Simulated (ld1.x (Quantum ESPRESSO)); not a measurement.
PBE ultrasoft dataset for promethium, scalar-relativistic all-electron reference.

```
Element                 : Pm
Generator               : ld1.x (Quantum ESPRESSO) 7.5
Type                    : ultrasoft
Functional              : PBE
Relativity              : scalar-relativistic
Frozen core             : [Kr] 4d10
Valence charge          : 15
Reference configuration : 4f5 5s2 5p6 5d0 6s2 6p0
Partial waves           : 5s (bound): rcut 2.30, rcutus 2.55 bohr; 6s (bound): rcut 2.30, rcutus 2.55 bohr; 5p (bound): rcut 2.65, rcutus 3.45 bohr; 6p (bound, empty): rcut 2.65, rcutus 3.45 bohr; 5d (bound, empty): rcut 3.05, rcutus 4.05 bohr; 5d channel at 3.75 Ry: rcut 3.05, rcutus 4.05 bohr; 4f (bound): rcut 0.95, rcutus 1.00 bohr; 4f channel at 0.75 Ry: rcut 0.95, rcutus 1.00 bohr
Local potential         : all-electron potential smoothed inside 3.60 bohr (lloc = -2)
Core correction         : Bessel-smoothed model core inside 1.00 bohr
Augmentation charge     : PSQ, inside the norm-conserving radii
```

Question: Estimate the cutoffs (Ry, on a coarse ladder) from which the occupation-weighted sum of valence levels, in a spherical-Bessel basis at the reference potential, stays within 10 and 1 mRy of its value at 400 Ry.

Answer: 180 Ry and 300 Ry.

Question: What does a ghost test show?

Answer: No extra level below or beside the all-electron valence levels (s, p, d, f tested).

Question: Is the overlap operator S = 1 + Σ q|β⟩⟨β| positive definite (Bessel basis up to 400 Ry)?

Answer: Yes: its lowest eigenvalue is 0.08 (p channel).

Question: Which valence shell sets the plane-wave cutoff?

Answer: 4f: its level needs 200 Ry to come within 1 mRy, against 15 Ry for 6s.

Test run stopped at test 1 of 7 (negative rho).

The calculation behind this took 1.2 s on one thread (processor not recorded).
